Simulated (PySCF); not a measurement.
# NMR parameters of fac-W(AsH3)3(CO)3

fac-W(AsH3)3(CO)3, C3H9As3O3W, point group C1.

Geometry (Å), atoms numbered from 1 in this order:
```xyz
19

W    -0.390   -0.393   -0.375
As   -0.648   -0.100    2.188
H     0.509   -0.387    3.134
H    -1.680   -0.916    2.940
H    -1.017    1.242    2.801
C    -0.199   -0.641   -2.342
O    -0.092   -0.793   -3.482
As    2.178   -0.648   -0.122
H     2.822   -0.931    1.227
H     3.124    0.479   -0.508
H     2.904   -1.739   -0.884
C    -2.361   -0.206   -0.590
O    -3.505   -0.104   -0.719
As   -0.141    2.170   -0.679
H    -0.945    2.882   -1.747
H     1.197    2.805   -1.028
H    -0.476    3.135    0.449
C    -0.606   -2.360   -0.151
O    -0.736   -3.501   -0.026
```

GIAO calculations in PySCF 2.14 on the PBE0-D3(BJ)/def2-SVP structure: isolated species, scalar relativity only through the core potential, equivalent atoms averaged; basis pcSseg-1 (def2-TZVP on W).

**Question.** Give the isotropic shieldings (ppm) with PBE0, wB97X-D.

**Answer.** 
```csv
atoms,environment,PBE0,wB97X-D
As2/As8/As14,"arsenic bonded to W, 3 H",1618,1605
O7/O13/O19,oxygen bonded to C,-79.4,-82.4
C6/C12/C18,"carbon bonded to O, W",-40.4,-43.1
H3/H4/H5/H9/H10/H11/H15/H16/H17,hydrogen on an arsenic bonded to W,27.32,27.57
HOMO–LUMO gap (eV),–,5.00,8.16
```

**Question.** And the chemical shifts, against references computed in the same way?

**Answer.** 
| atoms | nucleus, reference | PBE0 | wB97X-D |
| --- | --- | --- | --- |
| As2/As8/As14 | ⁷⁵As, AsH3 | 292 | 291 |
| O7/O13/O19 | ¹⁷O, H2O | 413.9 | 415.6 |
| C6/C12/C18 | ¹³C, TMS | 224.8 | 227.6 |
| H3/H4/H5/H9/H10/H11/H15/H16/H17 | ¹H, TMS | 3.95 | 3.81 |

**Question.** Which part of the shielding of As2/As8/As14 depends on the functional?

**Answer.** Diamagnetic: PBE0 2876, wB97X-D 2876 ppm; paramagnetic: PBE0 -1258, wB97X-D -1271 ppm. The diamagnetic part, set mainly by inner electrons, hardly moves; the paramagnetic part goes with low-lying magnetically allowed excitations and carries the spread.

W is described by an effective core potential, so it has no shielding of its own here; spin–orbit effects on the atoms bonded to it, which can be large, are absent, and the values of these neighbours are rough. Relativistic effects, spin–orbit coupling among them, are left out; they matter for As and for the light atoms bonded to it. Unscaled 17O shifts of doubly bonded oxygen tend to come out too high, by tens of ppm or more. Experimental scales use liquid or dissolved standards, which lie at an offset from isolated H2O (liquid H2O: subtract about 36 ppm).

Wall-clock times with 19 atoms in the input: wB97X-D/pcSseg-1 W:def2-TZVP NMR shielding, 68 s; PBE0/pcSseg-1 W:def2-TZVP NMR shielding, 69 s. They ran on 2 threads of AMD EPYC 9R45. The times give a sense of scale, and aren't a controlled comparison. The hosts were shared with other jobs.
